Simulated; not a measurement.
# Telling isomers of BGeH8NO apart by their spectra

These gas-phase data were calculated for one isomer of BGeH8NO at B3LYP-D3(BJ)/def2-SVP (harmonic, unscaled wavenumbers; equilibrium rotational constants with average atomic masses):

- rotational constants: 7.083, 2.377, 1.926 GHz
- all wavenumbers above 1500 cm⁻¹: 3871, 3560, 3540, 3429, 2441, 2093, 2032, 2018, 1623, 1604

Candidates:

(1) `[NH3+][B@H-](O)[GeH3]`, a singlet
(2) `O[BH2-][NH2+][GeH3]`, a singlet
(3) `[NH3+][BH2-][O][GeH3]`, a singlet

Task: Which candidate do the data belong to?

Result: Candidate (1). 3 modes lie between 3250 and 3800 cm⁻¹, one for each N–H bond, while (2) has 2. 1 mode lies between 2350 and 2900 cm⁻¹, one for each B–H bond, while (3) has 2.

The same quantities for all candidates:

```
     rotational constants (GHz)                                 wavenumbers above 1500 cm⁻¹  E above the lowest, B3LYP-D3(BJ)/def2-SVP (kcal/mol)
(1)         7.083, 2.377, 1.926  3871, 3560, 3540, 3429, 2441, 2093, 2032, 2018, 1623, 1604                                                   7.2
(2)         8.703, 2.851, 2.332        3895, 3559, 3484, 2417, 2376, 2214, 2194, 2094, 1565                                                   6.7
(3)          22.2, 1.641, 1.593  3578, 3556, 3444, 2390, 2362, 2131, 2105, 2100, 1623, 1596                                                   0.0
```

Harmonic stretches to hydrogen usually lie a few per cent above observed fundamentals. Each candidate is one conformer. Programs: an electronic-structure code.

Time and hardware: 6 timed runs behind this (inputs of 12 atoms) took 25 s to 2.8 min of wall time each (median 1.7 min), on 2 threads of Arm Neoverse V1. Launch command: `dft run input.yaml --threads 2 --pin off --max-ram 4350MiB --events-out events.jsonl --progress --plain --runs-dir runs`. The hosts were shared, and the program was a development build.
